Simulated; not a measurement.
Input (CAM-B3LYP/def2-TZVPD):

Input:
```yaml
crystal:
  periodic: [false, false, false]
  atoms:
    - {symbol: Ti, position_ang: [-0.11257395, -0.20278300, -0.08679594]}
    - {symbol: O, position_ang: [1.63600569, -0.43091635, -0.31880993]}
    - {symbol: F, position_ang: [-0.49439265, -0.18170779, 1.57541563]}
    - {symbol: F, position_ang: [-0.68465386, 1.06043632, -1.07986116]}
basis:
  gaussian:
    orbitals: def2-TZVPD
hamiltonian:
  xc: {name: CAM-B3LYP}
total_charge: 1
magnetization: {spin_polarized: true, initial_magnetization: 1}
output: {forces: true}
```

Output:

```
Functional definition: CAM-B3LYP
integrals: 0.10 GiB planned
1065 factors; their error is unknown
integrals: 0.14 GiB planned
274 factors; integrals over basis functions are off by at most 3.8e-5 eV
mean field: 1.20 GiB planned
mean field evaluation 1: about -30571.5715 eV, gradient 8.0e1 eV
mean field evaluation 2: about -30123.6395 eV, gradient 4.1e2 eV
mean field evaluation 4: about -30591.0818 eV, gradient 1.2e1 eV
mean field evaluation 8: about -30591.5378 eV, gradient 2.1e-1 eV
mean field evaluation 16: about -30591.6383 eV, gradient 3.7e-3 eV
mean field evaluation 32: about -30591.3452 eV, gradient 5.5e0 eV
mean field -30591.63832740 eV, -1124.2219727747 hartree, gradient 1.7e-5 eV, S^2 0.762710; 2 other end points of the search recorded, 0 dependent functions left out
the calculation of the forces begins
reference -30591.63845404 eV, -1124.2219774288 hartree; 24, 23 occupied and 144, 145 virtual orbitals, 1065 factors
Total energy: -30591.63845404 eV, -1124.2219774288 hartree
Atom 0 at    -0.112574    -0.202783    -0.086796 Å, force     0.115732     0.269625     0.117839 eV/Å
Atom 1 at     1.636006    -0.430916    -0.318810 Å, force    -0.283077     0.019520     0.029415 eV/Å
Atom 2 at    -0.494393    -0.181708     1.575416 Å, force     0.063914    -0.015577    -0.349374 eV/Å
Atom 3 at    -0.684654     1.060436    -1.079861 Å, force     0.103430    -0.273567     0.202120 eV/Å
Dipole moment:    -0.222745    -0.604749    -0.266942 e Å
```

The spin state was set by rule; other spins were not relaxed.
